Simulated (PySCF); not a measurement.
## Spin-state energies of [Ru(NCH)(H2O)5]3+

[Ru(NCH)(H2O)5]3+: Ru(III) (d5), charge +3. The structure is a PBE0-D3(BJ)/def2-SVP, IEF-PCM water geometry optimised for multiplicity 2; coordination octahedral, point group C1, metal–donor distances 1.97–2.08 Å.

The d shell alone is too small an active space for [Ru(NCH)(H2O)5]3+ (an active orbital has only 0.67 squared overlap with the free ion's shell): its levels, fitted parameters, g values and moments show what this model gives and aren't sound predictions.

```
19

Ru    0.000    0.000    0.000
N    -0.001    0.001    1.968
C    -0.002    0.000    3.115
H    -0.003   -0.001    4.204
O    -0.008    0.073   -2.082
H     0.789   -0.222   -2.556
H    -0.756   -0.340   -2.547
O     2.006   -0.010    0.009
H     2.522    0.352   -0.733
H     2.492    0.167    0.834
O    -2.005   -0.028    0.003
H    -2.523    0.330   -0.741
H    -2.495    0.145    0.826
O     0.011    1.998   -0.068
H    -0.305    2.535    0.680
H    -0.244    2.436   -0.901
O    -0.007   -2.004    0.001
H     0.273   -2.504    0.788
H     0.274   -2.491   -0.794
```

Method (PySCF 2.14, density fitting): CASSCF(5,5) with orbitals averaged over all microstates of the shell, strongly contracted NEVPT2 on the averaged canonical orbitals; basis x2c-TZVPall on the metal, x2c-SVPall elsewhere; spin-free X2C; IEF-PCM water; spin-orbit coupling by state interaction with the mean-field operator over all roots.

The unrestricted Kohn–Sham energies use the same basis, Hamiltonian, solvent and geometry. All energies are vertical, in cm⁻¹ above the lowest state with 2S+1 = 6; a negative value means that the lower spin is more stable. A dash marks a spin without a sound unrestricted solution.

```csv
method,2S+1 = 4,2S+1 = 2
CASSCF,-5643,-21258
NEVPT2,-12882,-33555
BP86,–,-43139
TPSSh,–,-41040
B3LYP,–,-40120
PBE0,–,-37581
```

**Question.** How does exact exchange act on the 2S+1 = 2 state?

**Answer.** From BP86 (0 % exact exchange) to PBE0 (25 %) it moves by +5558 cm⁻¹ against the high-spin state, so more exact exchange favours high spin, the usual trend.

The functionals differ in more than their exact exchange.

The active space of the d orbitals alone lacks metal–ligand bonding pairs, which usually tilts NEVPT2 towards high spin.

Time and hardware: 5 timed runs behind this (inputs of 19 atoms) took 34 s to 1.8 min of wall time each (median 74 s), on one thread of Arm Neoverse V1. The hosts were shared with other jobs.
